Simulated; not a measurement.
All-electron atom: Bh V in [Xe] 4f14 5d10 5f14 6s1.75 6p6 6d3 7d0.25 (fractional occupations, a model configuration).

All-electron calculation, Dirac Kohn-Sham, AM05, spin-unpolarised, spherical densities, finite nucleus; open shells fill j = l - 1/2 first; Fermi nuclear charge, rms radius 5.97 fm (estimated from 0.836 A^(1/3) + 0.57 fm). Program: a radial shooting solver on a logarithmic mesh with Libxc functionals.

Energy parts (hartree):
part                        energy
total                  -41769.5889
kinetic                 56809.0692
electron-nucleus      -112932.5671
Hartree                 14974.2363
exchange-correlation     -620.3273

Orbitals (lengths in bohr, moments of r in powers of bohr):
orbital,occ.,eigenvalue (hartree),<1/r>
1s1/2,2,-6217.234,166.0
2s1/2,2,-1236.878,43.75
2p1/2,2,-1202.526,44.09
2p3/2,4,-894.5489,27.21
3s1/2,2,-327.9960,15.52
3p1/2,2,-311.4500,15.51
3p3/2,4,-237.7795,11.02
3d3/2,4,-211.7573,10.92
3d5/2,6,-198.4472,10.19
4s1/2,2,-92.10864,6.635
4p1/2,2,-84.15790,6.548
4p3/2,4,-63.55591,5.011
4d3/2,4,-51.09060,4.844
4d5/2,6,-47.60557,4.583
4f5/2,6,-31.18583,4.362
4f7/2,8,-30.18088,4.264
5s1/2,2,-23.79629,3.052
5p1/2,2,-20.34317,2.946
5p3/2,4,-14.65303,2.348
5d3/2,4,-9.61020,2.137
5d5/2,6,-8.78591,2.028
5f5/2,6,-3.00211,1.602
5f7/2,8,-2.85040,1.559
6s1/2,1.75,-5.15735,1.312
6p1/2,2,-4.00710,1.199
6p3/2,4,-2.95310,0.9518
6d3/2,3,-1.64913,0.7266
6d5/2,0,-1.55816,0.6887
6f5/2,0,-0.66897,0.3561
6f7/2,0,-0.66350,0.3516
7s1/2,0,-1.53270,0.5488
7p1/2,0,-1.23585,0.4833
7p3/2,0,-1.04616,0.4096
7d3/2,0.25,-0.71206,0.3155
7d5/2,0,-0.69231,0.3065

The highest occupied level is 7d3/2 at -19.376 eV. The configuration is held as typed, so some empty levels lie below it. The electron density at the nucleus is 2.237e+07 e/bohr^3. Summed over all electrons, <r^2> = 50.29 bohr^2, which gives a Langevin (diamagnetic) susceptibility term of -39.8 x 10^-6 cm^3/mol. The density falls to 0.001 e/bohr^3 at r = 3.58 bohr.

Timing: the run behind this took 0.32 s of wall time on one thread (processor not recorded).
